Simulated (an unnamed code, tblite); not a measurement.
Cost and result up the ladder for Cu(cat)(dadH) (C8H8CuN2O2) (21 atoms). Charge 0, multiplicity 2. Geometry: r2SCAN-D4/def2-SVP.

```xyz
21

Cu   -0.645   -0.503    0.979
O    -0.768   -0.497   -0.973
C     0.184    0.213   -1.473
C     0.354    0.432   -2.867
C     1.421    1.188   -3.320
C     2.355    1.759   -2.411
C     2.224    1.581   -1.044
C     1.138    0.820   -0.533
O     0.931    0.626    0.724
H    -0.370   -0.017   -3.553
H     1.557    1.348   -4.394
H     3.186    2.354   -2.803
H     2.930    2.017   -0.333
N    -0.284   -1.391    2.705
C    -1.377   -1.633    3.389
C    -2.607   -1.479    2.658
N    -2.515   -0.794    1.543
H     0.572   -1.390    3.262
H    -1.374   -1.930    4.446
H    -3.548   -1.914    3.022
H    -3.365   -0.791    0.976
```

The unnamed code on 2 threads of AMD EPYC 7R13 on a shared host and a share (18 GiB) of an NVIDIA H100 80GB HBM3; xTB runs through tblite. Times are rough, summed over both states, and most runs start from the orbitals of an earlier one. RPA@PBE/def2-TZVP serves as the yardstick here, not as an exact answer. The other state is a quartet at its own geometry.

The xTB rows come from tblite. Correlated methods freeze 21 core orbitals. Single mean-field runs in def2-TZVP are fitted with def2-universal-jkfit.

Run but left out: HF/STO-3G, HF/def2-TZVP, PBE0-D4/def2-TZVP, HSE06-D4/def2-TZVP, CAM-B3LYP-D4/def2-TZVP, LC-ωPBE/def2-TZVP, MP2/def2-TZVP (doublet: ⟨S²⟩ 1.31 to 2.68, where a pure state has 0.75); HF/def2-SVP, MP2/def2-SVP, CCSD/def2-SVP, CCSD(T)/def2-SVP (flagged by the program: other amplitudes).

Correlated methods converge slowly with the basis.

xTB has no spin-polarisation term.

```csv
level,functions,wall time,quartet − doublet (eV),difference from RPA@PBE/def2-TZVP (eV),remarks
GFN2-xTB,65,–,0.86,0.51,–
GFN1-xTB,73,–,1.19,0.84,–
r2SCAN-D4/def2-TZVP,465,22 s,0.23,-0.12,spin-contaminated (⟨S²⟩ 1.02) (doublet)
PBE-D4/def2-TZVP (with forces),465,25 s,0.47,0.12,–
RPA@PBE/def2-TZVP,465,31 s,0.35,0.00,–
```
